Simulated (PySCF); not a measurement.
Atom-mapped SMILES (the numbers label the heavy atoms): `[CH3:1][N:2]1[CH2:3][CH2:4][N:5]([CH3:6])[C:7]1=[O:8]`. Each H is labelled by its parent atom.

Theory: σ from GIAO-B3LYP/pcSseg-1, geometry from PBE0-D3(BJ)/def2-SVP, in PySCF 2.14.0 with density-fitted response routines (isolated molecule, non-relativistic Hamiltonian, a single conformation, one averaged value for each set of equivalent atoms).

Referencing at the same level of theory: ¹³C and ¹H vs TMS; NH3 for ¹⁵N; ¹⁷O against H2O.

```tsv
atoms	nucleus	count	δ (ppm)
C1/C6	¹³C	2	31.3
H(C1)/H(C6)	¹H	6	2.73
H(C3)/H(C4)	¹H	4	2.97
N2/N5	¹⁵N	2	96.8
O8	¹⁷O	1	?
C7	¹³C	1	?
C3/C4	¹³C	2	47.4
```

Q: Fill in the missing shifts.

A: 
- C7: 161.9 ppm, urea carbonyl carbon; lone-pair donation from the attached heteroatom keeps it upfield of a ketone carbonyl
- O8: 285.5 ppm, amide-type carbonyl oxygen

Shifts are as computed. Against solution values, carbons near 30 ppm lie about +2 ppm off and those near 130 ppm about +6 ppm. Of 1211 compounds with measured shifts, 218 miss one by over three times the rms of a fit or turn the order of signals round; such compounds aren't used in these exercises. Unscaled 17O shifts of doubly bonded oxygen tend to come out too high, by tens of ppm or more. Experimental scales use liquid or dissolved standards, which lie at an offset from isolated NH3 (liquid NH3: subtract about 20 ppm) and H2O (liquid H2O: subtract about 36 ppm).

Time and hardware: the B3LYP/pcSseg-1 NMR shielding run behind this (18 atoms in its input) took 29 s of wall time on one thread (processor not recorded).
